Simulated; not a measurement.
Values are calculated unless marked as measured or tabulated.
All-electron atom: neutral livermorium in [Rn] 5f14 6d10 7s2 7p4 (a chosen configuration; the ground configuration is not known).

Code: a radial shooting solver on a logarithmic mesh with Libxc functionals. Model: scalar-relativistic Kohn-Sham, PBEsol, spin-polarised, spherical densities, point nucleus; open shells are filled with parallel spins first (spin-orbit coupling, left out, can overturn this in heavy ions).

Energy parts (eV):
part                       energy
total                 -1412140.27
kinetic                1996222.61
electron-nucleus      -3881811.67
Hartree                 493134.70
exchange-correlation    -19685.91

Orbitals (lengths in bohr, moments of r in powers of bohr):
1s up: occ. 1; eigenvalue (eV) -214574.3; <r^4> 4.725e-08
1s down: occ. 1; eigenvalue (eV) -214574.2; <r^4> 4.725e-08
2s up: occ. 1; eigenvalue (eV) -44554.22; <r^4> 5.596e-06
2s down: occ. 1; eigenvalue (eV) -44554.22; <r^4> 5.596e-06
2p up: occ. 3; eigenvalue (eV) -32097.64; <r^4> 7.708e-06
2p down: occ. 3; eigenvalue (eV) -32097.62; <r^4> 7.708e-06
3s up: occ. 1; eigenvalue (eV) -12040.45; <r^4> 0.0002031
3s down: occ. 1; eigenvalue (eV) -12040.44; <r^4> 0.0002031
3p up: occ. 3; eigenvalue (eV) -8745.088; <r^4> 0.0003330
3p down: occ. 3; eigenvalue (eV) -8745.078; <r^4> 0.0003330
3d up: occ. 5; eigenvalue (eV) -6981.515; <r^4> 0.0002729
3d down: occ. 5; eigenvalue (eV) -6981.505; <r^4> 0.0002729
4s up: occ. 1; eigenvalue (eV) -3510.067; <r^4> 0.003786
4s down: occ. 1; eigenvalue (eV) -3510.054; <r^4> 0.003786
4p up: occ. 3; eigenvalue (eV) -2450.077; <r^4> 0.006677
4p down: occ. 3; eigenvalue (eV) -2450.063; <r^4> 0.006677
4d up: occ. 5; eigenvalue (eV) -1780.524; <r^4> 0.008154
4d down: occ. 5; eigenvalue (eV) -1780.510; <r^4> 0.008154
4f up: occ. 7; eigenvalue (eV) -1177.825; <r^4> 0.007237
4f down: occ. 7; eigenvalue (eV) -1177.812; <r^4> 0.007236
5s up: occ. 1; eigenvalue (eV) -951.9612; <r^4> 0.05318
5s down: occ. 1; eigenvalue (eV) -951.9358; <r^4> 0.05318
5p up: occ. 3; eigenvalue (eV) -596.7538; <r^4> 0.1040
5p down: occ. 3; eigenvalue (eV) -596.7297; <r^4> 0.1039
5d up: occ. 5; eigenvalue (eV) -349.2810; <r^4> 0.1738
5d down: occ. 5; eigenvalue (eV) -349.2508; <r^4> 0.1738
6s up: occ. 1; eigenvalue (eV) -194.4821; <r^4> 0.8329
6s down: occ. 1; eigenvalue (eV) -194.4169; <r^4> 0.8329
5f up: occ. 7; eigenvalue (eV) -125.4317; <r^4> 0.3612
5f down: occ. 7; eigenvalue (eV) -125.3912; <r^4> 0.3611
6p up: occ. 3; eigenvalue (eV) -94.1901; <r^4> 2.164
6p down: occ. 3; eigenvalue (eV) -94.1307; <r^4> 2.156
6d up: occ. 5; eigenvalue (eV) -26.3311; <r^4> 8.192
6d down: occ. 5; eigenvalue (eV) -26.1054; <r^4> 7.892
7s up: occ. 1; eigenvalue (eV) -22.3281; <r^4> 26.71
7s down: occ. 1; eigenvalue (eV) -21.6314; <r^4> 25.68
7p up: occ. 3; eigenvalue (eV) -5.6641; <r^4> 176.8
7p down: occ. 1; eigenvalue (eV) -4.5508; <r^4> 200.5

The highest occupied level is 7p down at -4.551 eV. The density falls to 0.001 e/bohr^3 at r = 4.89 bohr.

Run on one thread of a shared host, so times are rough (Arm Neoverse N1): 0.61 s of CPU time, 0.61 s wall, 15 iterations on 2728 mesh points.
